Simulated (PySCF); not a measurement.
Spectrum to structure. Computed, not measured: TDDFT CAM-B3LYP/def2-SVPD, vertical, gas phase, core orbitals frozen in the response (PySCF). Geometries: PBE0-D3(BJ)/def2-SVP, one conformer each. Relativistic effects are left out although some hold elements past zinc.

| state | E (eV) | λ (nm) | f |
| --- | --- | --- | --- |
| S1 | 5.64 | 219.7 | 0.0005 |
| S2 | 7.07 | 175.3 | 0.0025 |
| S3 | 7.13 | 173.8 | 0.022 |
| S4 | 7.24 | 171.3 | 0.204 |
| S5 | 7.71 | 160.9 | 0.0090 |
| S6 | 7.84 | 158.2 | 0.017 |
| S7 | 8.02 | 154.7 | 0.096 |
| S8 | 8.08 | 153.4 | 0.025 |
| S9 | 8.21 | 151.0 | 0.024 |
| S10 | 8.25 | 150.2 | 0.089 |

Question: Which structure fits?
A. `CN[SiH2]OC(C)C`
B. `[SiH]1(C)O[SiH2]O[SiH2]O1`
C. `C[C](=S)[GeH2][NH][SiH3]`
D. `CC(=O)N[SiH2][CH2][GeH3]`
E. `CCO[Si@H](N)CC`

Answer: D. Its S1 lies at 5.64 eV; the nearest of the others has S1 at 6.27 eV. S1 is HOMO→LUMO+2 (70%), HOMO→LUMO+1 (10%). Löwdin shares by element: HOMO oxygen 67%, carbon 18% or more, nitrogen 6%; LUMO germanium 36%, hydrogen 16% or more, silicon 7% (atoms not listed hold the other 41%). At the same level the other candidates give, for their lowest levels:
- `C[SiH]1O[SiH2]O[SiH2]O1`: 7.55 eV (f 0.016); 7.65 eV (f 0.008); 7.79 eV (f 0.001); 8.19 eV (f 0.000); 8.33 eV (f 0.027); T1 7.20 eV; HOMO -9.63, LUMO 0.98 eV
- `CCO[Si@H](N)CC`: 6.63 eV (f 0.047); 7.41 eV (f 0.002); 7.74 eV (f 0.022); 7.91 eV (f 0.004); 8.01 eV (f 0.024); T1 6.23 eV; HOMO -8.82, LUMO 1.14 eV
- `CN[SiH2]OC(C)C`: 6.27 eV (f 0.006); 7.21 eV (f 0.027); 7.30 eV (f 0.042); 7.63 eV (f 0.004); 7.75 eV (f 0.038); T1 6.01 eV; HOMO -8.32, LUMO 1.22 eV
- `C[C](=S)[GeH2][NH][SiH3]`: 2.19 eV (f 0.000); 4.92 eV (f 0.000); 5.48 eV (f 0.097); 5.81 eV (f 0.107); 6.03 eV (f 0.007); T1 1.70 eV; HOMO -7.61, LUMO -1.27 eV

Shape of the structure used: `[CH3:1][C:2](=[O:3])[NH:4][SiH2:5][CH2:6][GeH3:7]`: C1–C2–N4–Si5 179°, C2–N4–Si5–C6 -178°, N4–Si5–C6–Ge7 54°.
Triplets come from the Tamm–Dancoff approximation.

Without π bonds the low states are Rydberg-like; a valence basis with one diffuse set may place them up to an eV too high.

Cost: 5 timed runs behind this (TDDFT CAM-B3LYP/def2-SVPD; inputs of 15 to 20 atoms) took 3.2 to 8.2 min of wall time each (median 5.7 min), on one thread of various Arm Neoverse and Intel Xeon processors (where recorded). Some hosts were shared with other jobs.
